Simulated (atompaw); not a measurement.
**Pseudopotential generation for As: PAW (atompaw), PBE, scalar-relativistic.**

arsenic (As), PAW, made with atompaw 4.2.0.5 (PBE, scalar-relativistic). Core [Ar], reference 3d10 4s1.5 4p3.5. Waves: 4s (bound): rc 2.25 bohr; 4s channel at 1.85 Ry: rc 1.75 bohr; 4p (bound): rc 2.25 bohr; 4p channel at 2.5 Ry: rc 2.25 bohr; 3d (bound): rc 1.05 bohr; 3d channel at -1.35 Ry: rc 1.05 bohr. Local part: bessel scheme, radius 1.45 bohr. Core correction: smooth core density matched at 1.70 bohr. Augmentation charge: besselshape compensation charge, radius 1.75 bohr; PAW radius 2.25 bohr; waves and projectors: custom rrkj vanderbiltortho.

All-electron outer shells of the reference configuration (PBE, scalar-relativistic, ld1.x):

| shell | level (eV) | outermost node (bohr) | outermost maximum (bohr) |
| --- | --- | --- | --- |
| 3s | -191.17 | 0.25 | 0.52 |
| 3p | -134.54 | 0.22 | 0.52 |
| 3d | -41.48 | – | 0.47 |
| 4s | -14.94 | 0.73 | 1.61 |
| 4p | -5.52 | 0.78 | 1.97 |

Results:

```json
{
 "Cutoffs needed": "140 Ry and 230 Ry (the cutoffs (Ry, on a coarse ladder) from which the occupation-weighted sum of valence levels, in a spherical-Bessel basis at the reference potential, stays within 10 and 1 mRy of its value at 400 Ry)",
 "Ghost test": "no extra level below or beside the all-electron valence levels (s, p, d, f tested) (spherical-Bessel basis up to 400 Ry, 20 bohr box)",
 "Lowest eigenvalue of the overlap operator": "0.59 (p channel)",
 "Overlap eigenvalues printed by atompaw (projector basis)": "0.0854, 0.19, 3.65, 6.08, 18.9, 1.33e+03",
 "Share of each valence orbital outside the PAW sphere": "4s 28 %, 4p 54 %, 3d 0 %"
}
```

Generation and tests took about 5.8 s on one core of a shared server CPU.
